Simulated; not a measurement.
Reactions of `NCCCF`.

Isolated molecules relaxed with PBE0-D4/def2-TZVP; ΔE leaves out vibrations. CBS: MP2 limit from def2 TZ/QZ plus the TZ coupled-cluster correction, frozen cores. This one scheme is used for every species. DFT in def2-TZVPP. One conformer a species, not always the lowest.

| reaction | CCSD(T)/CBS(def2) (kJ/mol) |
| --- | --- |
| `NCCCF` + NH₃ → `NCCN` + fluoromethane | 48 |
| `NCCCF` + `OCF` → `FCCOCF` + CH₃NH₂ | 42 |
| `NCCCF` + `FCCF` → `FCC(F)CF` + `CCN` | ? |
| `NCCCF` + `CC(O)F` → `CC(F)OCCF` + CH₃NH₂ | 45 |
| `NCCCF` + H₂O → `OCCCF` + NH₃ | ? |
| `NCCCF` + H–F → `FCCCF` + NH₃ | 3 |
| `NCCCF` + H₂O → `OCF` + `CCN` | 21 |
| `NCCCF` + NH₃ → `NCN` + `CCF` | 21 |
| `NCCCF` + `BC` → `BCCN` + `CCF` | ? |

Q: Fill in the missing values. (An estimate is asked.)

A: Computed: `NCCCF` + `FCCF` → `FCC(F)CF` + `CCN`: -6.6 kJ/mol; `NCCCF` + H₂O → `OCCCF` + NH₃: +10.0 kJ/mol; `NCCCF` + `BC` → `BCCN` + `CCF`: +4.1 kJ/mol.

Largest T1 diagnostic: 0.011, for `FCCOCF`.

Wall-clock times of runs on species here: PBE0-D4/def2-TZVP vibrational analysis (18 runs), 0.8 s to 3.9 min each. They ran on 2 to 4 threads of various AMD EPYC, Arm Neoverse and Intel Xeon processors (where recorded). Some shared hosts; development build.
